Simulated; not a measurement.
# Redistribution: C3H6FI + C2H4I2 → C3H6I2 + C2H4FI

Species: C3H6FI `CC(I)CF`, singlet; C2H4I2 `ICCI`, singlet; C3H6I2 (1,2-diiodopropane) `CC(I)CI`, singlet; C2H4FI (1-fluoro-2-iodoethane) `FCCI`, singlet. The partners trade F for I; both sit on C, so the bond types are kept.

Shapes, held fixed at every level: PBE0-D4/def2-TZVP. Flexible molecules stand in one conformer, not always the lowest. Programs: an electronic-structure code. Electronic energies: no zero-point or thermal term.

Estimate ΔE of this reaction.

The highest level, CCSD(T)/def2-TZVPP, gives ΔE = -4.9 kJ/mol; the levels span -4.9 to -3.0. The column of differences is taken from that level and isn't an error. No measured value is set beside it here. For atoms past krypton def2 sets carry core potentials with scalar relativity. Outer-core shells of I are correlated, in sets that cover them unevenly.

| level | kind | ΔE (kJ/mol) | less CCSD(T)/def2-TZVPP |
| --- | --- | --- | --- |
| PBE-D4/def2-TZVPP | GGA | -4.2 | +0.7 |
| r2SCAN-D4/def2-TZVPP | meta-GGA | -3.0 | +1.9 |
| B3LYP-D4/def2-TZVPP | global hybrid | -3.6 | +1.3 |
| PBE0-D4/def2-TZVPP | global hybrid | -4.0 | +0.9 |
| wB97M-V/def2-TZVPP | range-separated hybrid | -3.8 | +1.1 |
| B2PLYP/def2-TZVPP | double hybrid | -3.6 | +1.3 |
| CCSD(T)/def2-TZVPP | coupled cluster or CI | -4.9 | 0.0 |

Run times: 31 timed runs behind this (inputs of 8 to 11 atoms) took 1.3 s to 5.7 min of wall time each (median 5.5 s), on 2 to 4 threads of various AMD EPYC, Arm Neoverse and Intel Xeon processors (where recorded), plus one NVIDIA H100 GPU for 8 of the runs. Some hosts and some GPUs were shared, and the program was a development build.
